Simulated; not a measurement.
Reactions of `CO[Si](C)(N)Br`.

Calculated with an electronic-structure code (gas phase, PBE0-D4/def2-TZVP geometries, no zero-point term in ΔE). CBS: MP2 limit from def2 TZ/QZ plus the TZ coupled-cluster correction, frozen cores. This one scheme is used for every species, atoms too. DFT in def2-TZVPP. B3LYP here is the variant with VWN-RPA as its local correlation; programs differ in this. No spin–orbit coupling; open shells (•) take unrestricted orbitals. Spin–orbit coupling would lower the free atoms: a little for C, O, Si; clearly for Br. def2 core potentials past Kr. Bonds to Br, Ga, Se, Sn are less sure, by a few kJ/mol each and by 10 to 20 or more in all where they break to atoms, as the def2 sets lack core-valence functions. Scalar relativity is left out up to krypton. Each species was taken in one conformer, which may not be the lowest.

```json
{"reaction": "`CO[Si](C)(N)Br` → `[CH2]` (triplet) + `CO[SiH](N)Br`", "CCSD(T)/CBS(def2) (kJ/mol)": "492"}
{"reaction": "`CO[Si](C)(N)Br` + HCl → `CO[Si](C)(N)Cl` + HBr", "CCSD(T)/CBS(def2) (kJ/mol)": "-2"}
{"reaction": "`CO[Si](C)(N)Br` → `[CH2]` (triplet) + `C[Si](N)(O)Br`", "CCSD(T)/CBS(def2) (kJ/mol)": "?"}
{"reaction": "`CO[Si](C)(N)Br` + H₂O → `CO[Si](C)(O)Br` + NH₃", "CCSD(T)/CBS(def2) (kJ/mol)": "-44"}
{"reaction": "`CO[Si](C)(N)Br` + `[OH][SnH]([Cl])[Cl]` → `C[Si](N)(O)Br` + `C[O][SnH]([Cl])[Cl]`", "CCSD(T)/CBS(def2) (kJ/mol)": "0"}
{"reaction": "`CO[Si](C)(N)Br` + `C=C1C[Se]1` → `CO[SiH](N)Br` + `C/C=C1/C[Se]1`", "CCSD(T)/CBS(def2) (kJ/mol)": "?"}
{"reaction": "`CO[Si](C)(N)Br` + `[NH2][Ga]([NH2])[Cl]` → `CO[Si](C)(N)Cl` + `[NH2][Ga]([NH2])[Br]`", "CCSD(T)/CBS(def2) (kJ/mol)": "-14"}
{"reaction": "`CO[Si](C)(N)Br` → Br• + 2 C• + 8 H• + N• + O• + Si•", "CCSD(T)/CBS(def2) (kJ/mol)": "5275"}
{"reaction": "`CO[Si](C)(N)Br` + `B[SiH2]O` → `CO[Si](C)(O)Br` + `B[SiH2]N`", "CCSD(T)/CBS(def2) (kJ/mol)": "-6"}
{"reaction": "`CO[Si](C)(N)Br` + `BO[SiH2]C` → `CO[SiH](C)N` + `BO[SiH](C)Br`", "CCSD(T)/CBS(def2) (kJ/mol)": "?"}
```

(1) Fill in the missing values. (Estimate.)

Largest T1 diagnostic: 0.013, for `C[O][SnH]([Cl])[Cl]`.

Answers

(1) The calculation gave: `CO[Si](C)(N)Br` → `[CH2]` (triplet) + `C[Si](N)(O)Br`: +380.6 kJ/mol; `CO[Si](C)(N)Br` + `C=C1C[Se]1` → `CO[SiH](N)Br` + `C/C=C1/C[Se]1`: +42.8 kJ/mol; `CO[Si](C)(N)Br` + `BO[SiH2]C` → `CO[SiH](C)N` + `BO[SiH](C)Br`: +10.8 kJ/mol.

Wall times of runs on species here (2 to 14 atoms): PBE0-D4/def2-TZVPP single point (21 runs), 0.2 to 14 s each on 2 to 4 threads, plus one NVIDIA H100 GPU for 4 of the runs; CCSD(T)/def2-TZVPP single point (21 runs), 0.25 s to 5.2 min each on 2 to 4 threads, plus one NVIDIA H100 GPU for 7 of the runs; PBE0-D4/def2-TZVP relaxation (21 runs), 0.65 to 54 s each on 2 to 4 threads, plus one NVIDIA H100 GPU for 6 of the runs; PBE0-D4/def2-TZVP vibrational analysis (12 runs), 0.8 s to 3.1 min each on 2 to 4 threads. They ran on various AMD EPYC, Arm Neoverse and Intel Xeon processors (where recorded). Some hosts and some GPUs were shared, and the program was a development build.
